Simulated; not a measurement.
Species: F3 (charge -1, singlet). 
Coordinates optimised at B3LYP-D3(BJ)/def2-TZVP:
```
F
F 1 1.7282
F 1 1.7282 2 180.00
```
Charge -1, spin multiplicity 1.

Property: vertical ionisation energy (to the doublet state of charge +0; each state is the SCF solution reached for its spin; the UHF <S^2> is 1.52 for the doublet (pure: 0.75); for the singlet the Hartree-Fock reference is unstable and T1 is 0.030), in eV. Valence correlation only, unless marked. Open shells are spin-unrestricted. No spin-orbit coupling. No relativistic terms. Anions need diffuse functions: aug- sets have them; def2-D sets add few. 

| level | program | vertical ionisation energy (eV) |
|---|---|---|
| SVWN5/def2-TZVPD | unnamed code | 5.91 |
| PBE/def2-TZVPD | unnamed code | ___ |
| r2SCAN/def2-TZVPD | unnamed code | 5.82 |
| PBE0/def2-TZVPD | unnamed code | 5.41 |
| CAM-B3LYP/def2-TZVPD | unnamed code | 5.52 |
| wB97X-V/def2-TZVPD | unnamed code | ___ |
| CCSD/aug-cc-pVDZ | unnamed code | 4.81 |

Q: Fill in the missing entries.

A: 
- PBE/def2-TZVPD, vertical ionisation energy (eV): 5.62
- wB97X-V/def2-TZVPD, vertical ionisation energy (eV): 5.28
